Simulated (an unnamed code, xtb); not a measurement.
**AlFGeH5Si+: which of two structures lies lower**

We compare a, a singlet given by its coordinates, with b, a singlet given by its coordinates. Both are isolated ions in the gas phase, relaxed with B3LYP-D3(BJ)/def2-SVP.

a (Å):

```xyz
9

Al    0.9117   -0.9610    2.3079
F     1.8205   -1.0269    3.6642
Ge   -0.5386   -0.7473    0.2563
Si   -1.7915    1.3159    0.4814
H     0.5797   -0.8363   -0.7987
H    -1.2768   -2.0930    0.3816
H    -0.7775    2.3942    0.5769
H    -2.6129    1.3793   -0.7520
H    -2.5910    1.1681    1.7219
```

Close contacts (Å): Al1–F2 1.63, Al1–Ge3 2.52, Ge3–Si4 2.42, Ge3–H5 1.54, Ge3–H6 1.54, Si4–H7 1.48, Si4–H8 1.48, Si4–H9 1.48.

b (Å):

```yaml
atoms:
  - { symbol: Al, position_ang: [-3.1430, 0.4593, -0.3162] }
  - { symbol: F, position_ang: [-2.2056, -0.9998, 0.1588] }
  - { symbol: Ge, position_ang: [-0.5064, -0.3898, 1.1024] }
  - { symbol: Si, position_ang: [-1.3672, 1.8309, 0.6911] }
  - { symbol: H, position_ang: [-0.7340, -1.1289, 2.4267] }
  - { symbol: H, position_ang: [0.5000, -1.0691, 0.1656] }
  - { symbol: H, position_ang: [-4.4882, 0.2008, -1.0598] }
  - { symbol: H, position_ang: [-1.6806, 2.5236, 1.9654] }
  - { symbol: H, position_ang: [-0.4799, 2.5829, -0.2303] }
```

Close contacts (Å): Al1–F2 1.80, Al1–Ge3 3.11, Al1–Si4 2.46, F2–Ge3 2.04, Ge3–Si4 2.42, Al1–H7 1.56, Ge3–H5 1.53, Ge3–H6 1.53, Si4–H8 1.48, Si4–H9 1.48.

Energies in hartree; the thermal terms are from B3LYP-D3(BJ)/def2-SVP harmonic frequencies (ideal gas, rigid rotor, one conformer each, 400 K, 1 atm) and include the zero-point energy:

|  | a | b |
| --- | --- | --- |
| E, CCSD(T)/def2-SVP | −2708.482566 | −2708.479482 |
| E, MP2/def2-SVP | −2708.430282 | −2708.426163 |
| E, MP2/def2-TZVPP | −2709.137937 | −2709.127072 |
| zero-point energy | 0.043312 | 0.042813 |
| H(400 K) − E | 0.057332 | 0.056000 |
| G(400 K) − E | −0.007050 | −0.003205 |

Question: Correct the CCSD(T) difference for the basis set by the MP2 change, then work out ΔE, ΔE₀, ΔH and ΔG for a → b in kcal/mol (1 Eh = 627.51 kcal/mol) and the equilibrium ratio [b]/[a].

Answer: 1. Differences b − a: CCSD(T) +0.003084, MP2 in the small set +0.004119, MP2 in the large set +0.010865 Eh.
2. ΔE = +0.003084 + (+0.010865 − (+0.004119)) = +0.009830 Eh = +6.17 kcal/mol.
3. ΔE₀ = ΔE + ΔZPE = +0.009830 + (−0.000499) Eh = +5.86 kcal/mol.
4. ΔH = ΔE + (−0.001332) Eh = +5.33 kcal/mol.
5. ΔG = ΔE + (+0.003845) Eh = +8.58 kcal/mol, so ΔS = (ΔH − ΔG)/T = −34.0 J/(mol K).
6. kT = 1.2667 mEh, so K = [b]/[a] = exp(−ΔG/kT) = exp(−10.80) ≈ 2.0 × 10^−5.

Structure a is favoured at this temperature. An error of 1 kcal/mol in ΔG would change K by a factor of 3.5. The basis-set step is large, which makes the value less sure. HF/def2-SVP gave ΔE the other sign. Mirror images and further conformers aren't counted.

Other levels gave ΔE = +1.9 (B3LYP-D3(BJ)/def2-SVP); −0.7 (HF/def2-SVP); +2.6 (MP2/def2-SVP); +1.9 (CCSD(T)/def2-SVP) kcal/mol. The correlated steps freeze 20 core orbitals; the filled d shell of Ge is correlated, in a basis made for valence electrons. Programs: unnamed code.

The unnamed code was a development build.
